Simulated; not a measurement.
Reactions of CH$_{5}$NSSi, SMILES `CS[Si]N`.

Isolated molecules relaxed with PBE0-D4/def2-TZVP; ΔE leaves out vibrations. CBS: MP2 limit from def2 TZ/QZ plus the TZ coupled-cluster correction, frozen cores. This one scheme is used for every species. Functionals use def2-TZVPP. B3LYP here is the variant with VWN-RPA as its local correlation; programs differ in this. Triplets are unrestricted, without spin–orbit coupling. For Se outer-core shells are correlated without core-valence functions, which leaves a few kJ/mol of doubt a bond. Scalar relativity is left out up to krypton. One conformer a species, not always the lowest.

| reaction | B3LYP-D4 (kJ/mol) | CCSD(T)/CBS(def2) (kJ/mol) |
| --- | --- | --- |
| `CS[Si]N` → `NC1[SiH2]S1` | 124 | 119 |
| `CS[Si]N` + CH₃SH → `CS[Si]SC` + NH₃ | 18 | 20 |
| `CS[Si]N` + `O[SiH3]` → `CS[Si]O[SiH3]` + NH₃ | -42 | -38 |
| `CS[Si]N` + H₂S → `CS[Si]S` + NH₃ | -1 | -2 |
| `CS[Si]N` → `[CH2]` (triplet) + `N[Si]S` | 416 | 422 |
| `CS[Si]N` + `FB[SeH]` → `C[Se]BF` + `N[Si]S` | -10 | -11 |
| `CS[Si]N` + HCl → `N[Si]Cl` + CH₃SH | -37 | -35 |
| `CS[Si]N` + H₂ → `CS[SiH]` + NH₃ | 76 | 75 |

Largest T1 diagnostic: 0.016, for `CS[SiH]`.

Wall-clock times of runs on species here (2 to 11 atoms): PBE0-D4/def2-TZVPP single point (17 runs), 0.05 to 3.9 s each; PBE0-D4/def2-TZVP vibrational analysis (15 runs), 0.15 s to 2.7 min each. They ran on 2 to 4 threads of various AMD EPYC, Arm Neoverse and Intel Xeon processors (where recorded). Some hosts were shared with other jobs. The program was a development build.
